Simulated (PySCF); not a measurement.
Isomers C₆H₈NP:

A. `Cc1cnpc(C)c1`
B. `CCC1=NC=CP=C1`
C. `CCc1cnccp1`

Spectrum 1. 1H NMR (400 MHz, computed): δ 9.34 (m, 1H), 8.92 (m, 1H), 8.67 (m, 1H), 2.98 (q, 2H), 1.35 (t, 3H). 13C{1H} NMR (computed): δ 172.2 (C), 157.3 (CH), 154.9 (CH), 152.6 (CH), 41.6 (CH2), 20.5 (CH3).

Spectrum 2. 1H NMR (400 MHz, computed): δ 9.30 (m, 1H), 9.29 (m, 1H), 8.86 (m, 1H), 3.04 (m, 2H), 1.32 (t, 3H). 13C{1H} NMR (computed): δ 180.5 (C), 157.0 (CH), 156.7 (CH), 154.5 (CH), 36.2 (CH2), 26.4 (CH3).

Spectrum 3. 1H NMR (400 MHz, computed): δ 9.54 (m, 1H), 8.00 (m, 1H), 2.71 (m, 3H), 2.58 (s, 3H). 13C{1H} NMR (computed): δ 187.0 (C), 159.3 (CH), 146.1 (CH), 133.6 (C), 23.3 (CH3), 22.4 (CH3).

- PBE0/pcSseg-1 with gauge-including orbitals
- geometry: GFN2-xTB
- code: PySCF
- no solvent, one conformer, no relativistic terms, one averaged value for each set of equivalent atoms

Scale: 1H, 13C vs TMS (reference shieldings calculated alike). Splittings of carbon signals by F and P are missing where no couplings were computed. Where no couplings were computed, multiplicities follow the n + 1 count of equivalent neighbours, and m marks all less simple cases (inequivalent or close neighbours, rings, F or P nearby). Shifts are as computed. Against solution values, carbons near 30 ppm lie about +3 ppm off and those near 130 ppm about +5 ppm. Of 1211 compounds with measured shifts, 218 miss one by over three times the rms of a fit or turn the order of signals round; such compounds aren't used in these exercises.

Question: Match each spectrum to its structure.

Answer: 1–B, 2–C, 3–A.

- Spectrum 1 (B): 6 13C signals; δC 157.3 is an aromatic CH next to a ring nitrogen; δC 41.6 is an sp3 CH2 on an aromatic ring.
- Spectrum 2 (C): 6 13C signals; δC 156.7 is an aromatic CH next to a ring nitrogen; δC 154.5 is an aromatic CH next to a ring nitrogen.
- Spectrum 3 (A): 6 13C signals; δC 159.3 is an aromatic CH next to a ring nitrogen; δC 23.3 is a methyl carbon on an aromatic ring.

Time and hardware: 3 timed runs behind this (PBE0/pcSseg-1 NMR shielding; inputs of 16 atoms) needed 29 to 96 s of wall time each, on one thread (processor not recorded).
